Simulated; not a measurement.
Results of a calculation; reference values are marked as such.
All-electron atom: Ra in [Rn] 7s2 (the NIST ground configuration). Level of theory: Dirac Kohn-Sham, BLYP, spin-unpolarised, spherical densities, finite nucleus; Fermi nuclear charge, rms radius 5.7211 fm (a radial shooting solver on a logarithmic mesh with Libxc functionals).

Unscreened Slater integrals over Kohn-Sham orbitals (eV). Large and small components are both included.

F0(7s1/2,7s1/2): 5.1766
F0(7s1/2,6p3/2): 6.3829
G1(7s1/2,6p3/2): 0.72058
F0(7s1/2,6p1/2): 6.4731
G1(7s1/2,6p1/2): 0.43400
F0(7s1/2,6s1/2): 6.5528
G0(7s1/2,6s1/2): 0.24331
F0(6p3/2,6p3/2): 11.242
F2(6p3/2,6p3/2): 6.1039
F0(6p3/2,6p1/2): 11.917
G2(6p3/2,6p1/2): 6.1830
F0(6p3/2,6s1/2): 12.517
G1(6p3/2,6s1/2): 7.3778
F0(6p1/2,6p1/2): 12.780
F0(6p1/2,6s1/2): 13.575
G1(6p1/2,6s1/2): 9.2165
F0(6s1/2,6s1/2): 14.584

The calculation behind this needed 0.18 s of wall time on one thread (processor not recorded).
